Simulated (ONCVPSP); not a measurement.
## einsteinium (Es) ONCV: all-electron and pseudo phase curves

- Element: Es
- Generator: ONCVPSP 4.0.1
- Type: optimised norm-conserving Vanderbilt (ONCV)
- Functional: PBE
- Relativity: fully relativistic
- Frozen core: [Xe] 4f14 5d10
- Valence charge: 21
- Reference configuration: 5f11 6s2 6p6 7s1 (charge +1)
- Partial waves: 6s+7s: rc 2.10 bohr, ncon 4, nbas 7, qcut 7.2 1/bohr, 2 projectors; 6p: rc 2.45 bohr, ncon 5, nbas 8, qcut 6.3 1/bohr, 3 projectors, debl 3.9 Ha; d scattering state at 0.11 Ha: rc 1.90 bohr, ncon 4, nbas 7, qcut 5 1/bohr, 2 projectors, debl 3.8 Ha; 5f: rc 1.45 bohr, ncon 4, nbas 9, qcut 12.8 1/bohr, 2 projectors, debl 0.3 Ha
- Local potential: polynomial inside 0.95 bohr (lpopt 5, dvloc0 4 Ha)
- Core correction: Teter function, fcfact 3.5, rcfact 1.15

Open shells are filled in proportion to 2j + 1.

In the d channel the program set the typed energies aside and used 0.050, 3.850 Ha (j = l + 1/2; the other j can differ). In the f channel the program set the typed energies aside and used -0.379, 0.250 Ha (j = l + 1/2; the other j can differ).

The phase is arctan(r·R′/R) of the radial function R(r), unwrapped; energies in Ha, scanned from -4 to 5 Ha. A pole is an energy at which the radial function vanishes at the test radius. The pseudo phase is shifted by a multiple of π to meet the all-electron one at the reference energy, and phase errors are pseudo minus all-electron; the curves can meet again beyond the range given. Levels narrower than the energy grid can be missing from the lists of poles.

```tsv
channel	radius (bohr)	reference energy (Ha)	poles, all-electron	poles, pseudo	unbroken range about the reference energy with phases within 0.05 rad	phase error 1 Ha above the reference energy (rad)
s	2.13	-0.35	-2.14, 3.96	-2.14, 3.88	the whole range	-0.001
p3/2	2.49	-1.04	-0.72, 3.65	-0.72, 3.65	below 1.0	-0.000
p1/2	2.49	-1.54	-1.40, 2.76	-1.40, 2.76	below 4.3	-0.001
d5/2	1.93	0.05	2.40	2.38	the whole range	-0.001
d3/2	1.93	0.05	2.14	2.13	below 4.2	-0.001
f7/2	1.47	-0.38	0.62	0.62	the whole range	-0.000
f5/2	1.47	-0.44	0.49	0.49	the whole range	-0.000
```

Note: ghosts flagged at negative energy: s at -382.9 eV; GHOST(+) flagged for p3/2 at 30.2 eV, d5/2 at 102.0 eV, d3/2 at 116.0 eV, p1/2 at 119.1 eV. A true bound ghost makes a file unfit for plane-wave use.

Phases in the f7/2 channel:

| E (Ha) | all-electron | pseudo |
| --- | --- | --- |
| -3.98 | 1.234 | 1.234 |
| -3.50 | 1.196 | 1.196 |
| -3.02 | 1.143 | 1.143 |
| -2.54 | 1.063 | 1.063 |
| -2.06 | 0.923 | 0.923 |
| -1.58 | 0.628 | 0.628 |
| -1.10 | -0.084 | -0.084 |
| -0.62 | -0.934 | -0.934 |
| -0.14 | -1.321 | -1.321 |
| 0.34 | -1.501 | -1.501 |
| 0.82 | -1.611 | -1.611 |
| 1.30 | -1.695 | -1.695 |
| 1.78 | -1.772 | -1.772 |
| 2.26 | -1.856 | -1.856 |
| 2.74 | -1.963 | -1.963 |
| 3.22 | -2.119 | -2.120 |
| 3.70 | -2.382 | -2.384 |
| 4.18 | -2.852 | -2.855 |
| 4.66 | -3.479 | -3.484 |

Timing: the ONCVPSP run behind this took 11 s of wall time on one thread (processor not recorded).
